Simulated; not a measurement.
Q: All-electron atom: Pu2+ in [Rn] 5f6. Method: Dirac Kohn-Sham, RPBE, spin-unpolarised, spherical densities, point nucleus; open shells fill j = l - 1/2 first; computed with a radial shooting solver on a logarithmic mesh with Libxc functionals. Some entries of the table are withheld. Estimate them.

orbital,occ.,eigenvalue (hartree),r(max) (bohr),<r^2> (bohr^2)
1s1/2,2,-4487.791,0.007792,0.0002456
2s1/2,2,-845.2807,0.04692,0.003608
2p1/2,2,-815.3012,0.03330,0.002476
2p3/2,4,-658.5712,0.04251,0.003640
3s1/2,2,-215.1208,0.1326,0.02336
3p1/2,2,-201.5623,0.1226,0.02096
3p3/2,4,-165.2398,0.1409,0.02705
3d3/2,4,-144.0936,0.1082,0.02024
3d5/2,6,-136.8199,0.1130,0.02186
4s1/2,2,-55.78820,0.2949,0.1078
4p1/2,2,-49.65247,0.2907,0.1074
4p3/2,4,-40.08055,0.3258,0.1344
4d3/2,4,(1),0.3132,0.1330
4d5/2,6,(2),0.3232,0.1415
4f5/2,6,-15.93809,0.2736,0.1335
4f7/2,8,-15.47441,0.2779,0.1376
5s1/2,2,-12.78993,0.6095,0.4580
5p1/2,2,-10.37517,0.6260,(3)
5p3/2,4,-8.05647,0.6982,(4)
5d3/2,4,-4.54134,0.7507,0.7812
5d5/2,6,-4.19743,0.7741,0.8355
6s1/2,2,-2.26934,1.298,2.259
6p1/2,2,-1.57797,1.419,2.851
6p3/2,4,-1.21513,1.622,3.804
5f5/2,6,-0.55967,0.9858,2.375
5f7/2,0,-0.52230,1.007,2.567

A: 
(1) 4d3/2 eigenvalue (hartree): -30.40858
(2) 4d5/2 eigenvalue (hartree): -28.66178
(3) 5p1/2 <r^2> (bohr^2): 0.4958
(4) 5p3/2 <r^2> (bohr^2): 0.6214

The run behind this needed 0.25 s of wall time on one thread (processor not recorded).
